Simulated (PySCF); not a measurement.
³¹P chemical shifts

PySCF 2.14.0 with density-fitted response routines calculation with GFN2-xTB geometry and GIAO PBE0/pcSseg-1 shieldings; gas phase, non-relativistic, averaged over atoms made equivalent by symmetry, fast rotation or ring inversion, one computed conformer.

Shieldings were converted by a linear fit to measured shifts: ³¹P (scatter 18.1 ppm rms vs H3PO4, solution or neat liquid). Occasional misses reach two or three times the rms, and more in compound classes unlike the fitted ones.

**Question.** Give the ³¹P shifts of `CSc1pc(F)pcc1C`, `C[Si](C)(C)c1cocp1`.

**Answer.** 
```
                                                    compound                                         environment  δ (ppm)
[CH3:1][S:2][c:3]1[p:4][c:5]([F:6])[p:7][cH:8][c:9]1[CH3:10]  P7: phosphorus bonded to 2 C, in a 6-membered ring    156.0
[CH3:1][S:2][c:3]1[p:4][c:5]([F:6])[p:7][cH:8][c:9]1[CH3:10]  P4: phosphorus bonded to 2 C, in a 6-membered ring    155.5
                                          C[Si](C)(C)c1cocp1      phosphorus bonded to 2 C, in a 5-membered ring    127.9
```

**Question.** Order these by ³¹P shift, lowest first.
A. C[C@@H]1C[P@]1(=N)c1ccco1
B. COc1c([SiH3])ccp1C
C. C=C[P@@](C)(=O)n1cccc1
D. Clc1oc2ccccc2p1
E. C=Cc1pcoc1N(C)C

**Answer.** A (-73.0 ppm, phosphorus bonded to 3 C, N, in a 3-membered ring), B (-33.3 ppm, ring phosphorus), C (7.9 ppm, phosphorus bonded to 2 C, N, O), D (91.6 ppm, phosphorus bonded to 2 C, in a 5-membered ring), E (124.0 ppm, phosphorus bonded to 2 C, in a 5-membered ring).

Timing: 7 timed runs behind this (PBE0/pcSseg-1 NMR shielding; inputs of 14 to 20 atoms) needed 40 s to 3.1 min of wall time each (median 51 s), on one thread of Arm Neoverse V2 or Intel Xeon Platinum 8375C (where recorded). Some hosts were shared, so the times are rough.
